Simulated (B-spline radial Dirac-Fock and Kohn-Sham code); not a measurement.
Photoemission from Hs at 7710 eV, detector at θ = 45°, φ = 0°

System: the Hs atom in the configuration [Rn] 5f14 6d6 7s2 (predicted ground configuration). The computed values come from a radial finite-basis atomic code: Dirac-Hartree-Slater photoionisation with a Latter tail; cross sections with all multipoles, angular parameters from the dipole term and its interference with E2. Thresholds are orbital energies of the model. For linearly polarised light dσ/dΩ = σ/(4π) [1 + β P₂(cos θ) + (δ + γ cos²θ) sin θ cos φ], with θ from the polarisation vector and φ the angle between the beam and the projection of the electron momentum on the plane normal to the polarisation. The dipole factor is 1 + βP₂ and the non-dipole term is the rest of the bracket. Open shells are filled statistically over j.

```
subshell  threshold (eV)  σ (kb)     β      γ       δ  dipole factor  non-dipole term  dσ/dΩ (kb/sr)
   3p3/2          6679.2    35.6  0.90   0.33   0.084          1.224           +0.174           3.96
   3d3/2          5963.5    51.7  0.85  -0.39   0.021          1.211           -0.124           4.47
   3d5/2          5579.5    66.2  1.11  -0.26   0.033          1.278           -0.068           6.38
      4s          2601.0    3.02  1.40   0.90  -0.010          1.351           +0.311          0.399
   4p1/2          2382.2    3.90  1.62   0.25  -0.030          1.405           +0.067          0.457
   4p3/2          1778.3    10.4  1.56  -0.05   0.007          1.390           -0.011           1.14
   4d3/2          1432.5    10.3  1.38   0.23   0.082          1.344           +0.140           1.22
   4d5/2          1330.7    13.3  1.38   0.42   0.067          1.344           +0.197           1.63
   4f5/2           874.4    4.30  1.04   1.12   0.242          1.259           +0.568          0.626
   4f7/2           844.7    5.13  0.99   1.17   0.246          1.247           +0.589          0.749
      5s           650.6   0.978  1.46   0.62  -0.013          1.365           +0.209          0.122
   5p1/2           554.2    1.20  1.70   0.10  -0.028          1.425           +0.014          0.138
   5p3/2           385.8    2.87  1.63  -0.04   0.011          1.407           -0.007          0.320
   5d3/2           243.8    2.41  1.44   0.35   0.080          1.360           +0.180          0.295
   5d5/2           219.3    3.05  1.40   0.53   0.066          1.349           +0.235          0.385
   5f5/2           54.02   0.742  1.04   1.16   0.232          1.259           +0.573          0.108
   5f7/2           49.23   0.870  0.98   1.21   0.237          1.246           +0.595          0.127
      6s           110.7   0.231  1.47   0.55  -0.013          1.368           +0.186         0.0286
   6p1/2           77.63   0.251  1.72   0.07  -0.027          1.429           +0.006         0.0286
   6p3/2           45.50   0.508  1.64  -0.04   0.012          1.411           -0.005         0.0568
   6d3/2            9.42   0.137  1.45   0.37   0.079          1.363           +0.187         0.0169
   6d5/2            7.21   0.155  1.40   0.55   0.066          1.350           +0.242         0.0196
      7s            9.76  0.0260  1.47   0.54  -0.013          1.369           +0.181        0.00320
```
